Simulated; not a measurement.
Species: Tl IV. Configuration: [Kr] 4d10 4f14 5s1 5p6 5d10 6s1 (not the ground configuration).

Calculated with a radial shooting solver on a logarithmic mesh with Libxc functionals: scalar-relativistic Kohn-Sham, PBEsol, spin-polarised, spherical densities, finite nucleus; open shells are filled with parallel spins first (spin-orbit coupling, left out, can overturn this in heavy ions); Fermi nuclear charge, rms radius 5.4759 fm.

Energy parts (eV):
part                       energy
total                  -550445.21
kinetic                 619507.19
electron-nucleus      -1369653.99
Hartree                 209810.39
exchange-correlation    -10108.80

Orbitals (lengths in bohr, moments of r in powers of bohr; r(max) is where P^2 peaks):
| orbital | occ. | eigenvalue (eV) | r(max) | <r^2> | <1/r> | <r> |
|---|---|---|---|---|---|---|
| 1s up | 1 | -85591.02 | 0.01004 | 0.0003692 | 99.35 | 0.01633 |
| 1s down | 1 | -85590.76 | 0.01004 | 0.0003692 | 99.35 | 0.01633 |
| 2s up | 1 | -15272.92 | 0.05817 | 0.005609 | 23.33 | 0.06878 |
| 2s down | 1 | -15272.76 | 0.05817 | 0.005609 | 23.33 | 0.06878 |
| 2p up | 3 | -13148.56 | 0.04833 | 0.004756 | 20.59 | 0.06236 |
| 2p down | 3 | -13148.40 | 0.04833 | 0.004756 | 20.59 | 0.06236 |
| 3s up | 1 | -3674.849 | 0.1640 | 0.03610 | 8.647 | 0.1776 |
| 3s down | 1 | -3674.683 | 0.1640 | 0.03610 | 8.647 | 0.1776 |
| 3p up | 3 | -3063.081 | 0.1638 | 0.03729 | 7.848 | 0.1793 |
| 3p down | 3 | -3062.914 | 0.1638 | 0.03729 | 7.848 | 0.1793 |
| 3d up | 5 | -2427.467 | 0.1334 | 0.03089 | 7.373 | 0.1625 |
| 3d down | 5 | -2427.303 | 0.1334 | 0.03088 | 7.373 | 0.1625 |
| 4s up | 1 | -849.7918 | 0.3690 | 0.1732 | 3.719 | 0.3918 |
| 4s down | 1 | -849.5123 | 0.3690 | 0.1731 | 3.720 | 0.3917 |
| 4p up | 3 | -649.1237 | 0.3890 | 0.1982 | 3.349 | 0.4177 |
| 4p down | 3 | -648.8107 | 0.3890 | 0.1981 | 3.350 | 0.4175 |
| 4d up | 5 | -413.4801 | 0.3955 | 0.2232 | 3.009 | 0.4397 |
| 4d down | 5 | -413.0976 | 0.3954 | 0.2229 | 3.010 | 0.4395 |
| 5s up | 1 | -167.9291 | 0.8051 | 0.8496 | 1.564 | 0.8709 |
| 5s down | 0 | -166.7081 | 0.8053 | 0.8511 | 1.562 | 0.8716 |
| 4f up | 7 | -152.5884 | 0.3576 | 0.2613 | 2.609 | 0.4666 |
| 4f down | 7 | -152.1119 | 0.3576 | 0.2605 | 2.611 | 0.4659 |
| 5p up | 3 | -112.2420 | 0.8987 | 1.114 | 1.341 | 0.9940 |
| 5p down | 3 | -111.1414 | 0.8998 | 1.116 | 1.339 | 0.9952 |
| 5d up | 5 | -49.4001 | 1.090 | 1.941 | 1.007 | 1.298 |
| 5d down | 5 | -48.4319 | 1.092 | 1.936 | 1.007 | 1.297 |
| 6s up | 1 | -37.5386 | 1.907 | 4.980 | 0.6056 | 2.112 |
| 6s down | 0 | -36.3774 | 1.903 | 5.003 | 0.6060 | 2.116 |
| 6p up | 0 | -26.2921 | 2.308 | 7.456 | 0.4895 | 2.582 |
| 6p down | 0 | -25.1775 | 2.323 | 7.578 | 0.4857 | 2.602 |

The highest occupied level is 6s up at -37.539 eV. The configuration is held as typed, so some empty levels lie below it. The electron density at the nucleus is 2.714e+06 e/bohr^3 (large components only).

The run behind this took 0.38 s of wall time on one thread (processor not recorded).
